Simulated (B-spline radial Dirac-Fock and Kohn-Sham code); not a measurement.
## How the binding energies of Ac⁴⁵⁺ add up

System: the Ac⁴⁵⁺ ion in the configuration [Kr] 4d8; nuclear rms radius 5.6697 fm (A = 227).

Level of theory: Dirac-Fock energy differences between relaxed states, corrected for Breit and QED terms; a radial B-spline solver. Correlation energy is missing from these numbers. Energies are counted from the vacuum level. Subshells whose hole state is unreliable or did not converge are left out.

All terms are in eV, carry their sign (relaxation lowers the binding energy) and add up to the binding energy; ⟨r⟩ is the mean radius of the orbital in the initial state.

```
subshell  −ε (Koopmans)  relaxation    Breit  self-energy  vacuum polarisation  binding energy  ⟨r⟩ (bohr)
       K       109597.3      -71.07  -429.15      -298.80                71.18        108869.4       0.014
      L1        22091.9      -31.04   -53.43       -47.76                10.90         21970.6       0.059
      L2        21326.7      -36.46   -87.47        -3.43                 1.11         21200.4       0.048
      L3        18073.1      -31.18   -48.55        -4.30                -0.33         17988.7       0.058
      M1         7110.9       -9.25   -11.22       -11.41                 2.58          7081.6       0.153
      M2         6769.1      -10.35   -18.33        -1.11                 0.29          6739.6       0.144
      M3         6003.5       -8.60    -9.79        -1.17                -0.10          5983.8       0.161
      N1         3120.4       -1.60    -3.41        -3.53                 0.80          3112.7       0.316
      N2         2963.7       -1.73    -5.45        -0.33                 0.09          2956.3       0.312
      N3         2726.3       -1.41    -2.83        -0.36                -0.03          2721.7       0.338
    N4,5         2455.5       -1.52    -1.78         0.14                -0.03          2452.3       0.334
```

For the deepest level, K (1s), the Breit terms make up -0.394 % of the binding energy, QED -0.209 % and orbital relaxation -0.065 %.

Spin-orbit splittings: 2p 3211.7 eV, 3p 755.8 eV, 4p 234.6 eV.

Going to the tabulated ground configuration of the next ion removes an electron from N4,5 (4d), computed at 2452.3 eV. NIST lists 2430 ± 4 eV as the ionisation energy of this species (theoretical), -22.29 eV from the computed value. Where a p, d or f shell is open in either ion the computed value averages over both j values and all terms, while the table refers to the lowest levels; that difference holds spin-orbit splitting (largest in heavy or highly charged ions), term energies where several electrons share open shells, and correlation, and it can reach 10 % or more.
